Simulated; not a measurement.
Polarisabilities and homonuclear dispersion coefficients (atomic units). All-electron calculation, scalar-relativistic Kohn-Sham, exchange-only LDA, spin-unpolarised, spherical densities, finite nucleus; Fermi nuclear charge, rms radius of each element as measured or else 0.836 A^(1/3) + 0.57 fm. Program: a radial shooting solver on a logarithmic mesh with Libxc functionals. Response by self-consistent Sternheimer equations with the Hartree and adiabatic exchange-only LDA kernel, the relativistic mass of each level held fixed and spin-orbit coupling left out. For heavy and open-shell atoms this level of theory can miss by tens of per cent. "Uncoupled" leaves out the induced potential. Quadrupole and octupole values are given only where no p, d or f shell is open.

species      configuration  alpha1 (bohr^3)  alpha1, uncoupled  alpha2 (bohr^5)  alpha3 (bohr^7)     C6      C8  recommended alpha1
At+               [Hg] 6p4            25.78              42.37                -                -  261.5       -                   -
Lr       [Rn] 5f14 7s2 7p1            248.4              253.2                -                -   3783       -          320 +/- 20
Md+          [Rn] 5f13 7s1            45.76              78.10                -                -  387.6       -                   -
Tc+           [Kr] 4d5 5s1            35.89              62.13                -                -  272.7       -                   -
Ac            [Rn] 6d1 7s2            215.9              467.0                -                -   3952       -          203 +/- 12
Sr                [Kr] 5s2            196.7              378.0             5421           166800   3147  444200       197.2 +/- 0.2
Ta       [Xe] 4f14 5d3 6s2            86.03              189.4                -                -   1091       -           74 +/- 20
Au3+         [Xe] 4f14 5d8            6.301              10.04                -                -  37.03       -                   -
Yb+          [Xe] 4f14 6s1            55.57              95.43            784.5             5832  424.6   27850                   -
Se+      [Ar] 3d10 4s2 4p3            15.44              23.97                -                -  97.38       -                   -

Recommended values: Schwerdtfeger and Nagle, table of static dipole polarisabilities (2023 update), measured or computed.

Beside tabulated values, note that spin-unpolarised runs miss the spin-polarisation part of the exchange energy of open shells.

Run times: 10 timed runs behind this needed 0.35 to 1.1 s of wall time each (median 0.72 s), on one thread (processor not recorded).
